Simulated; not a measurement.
The gradient vanishes at this geometry of AlBH2.

```xyz
4

Al     0.0000     0.0000    -1.6453
B      0.0000     0.0000     1.1227
H      1.0010     0.0000     0.2613
H     -1.0010     0.0000     0.2613
```
Charge 0, spin multiplicity 1.

Task: A frequency calculation with PBE/6-31G, restricted as run follows. What does it show?

Result: First-order saddle, 204i cm⁻¹. Modes (cm⁻¹): 204i, 287, 578, 663, 1898, 1918. The lowest imaginary mode moves mainly H4, H3. Stepping along it and relaxing lowers the energy by 194.0 kJ/mol: the atoms rearrange to a network that is planar, 3 bonds (1 Al with 1 neighbour, 1 B with 3 neighbours), SMILES [BH2][Al] (that point against this one: Al–B 2.28 against 2.77 Å; B–H 1.22 against 1.32 Å; sorted bond angles differing by up to 74°), and the point group is then C2v (minimum).
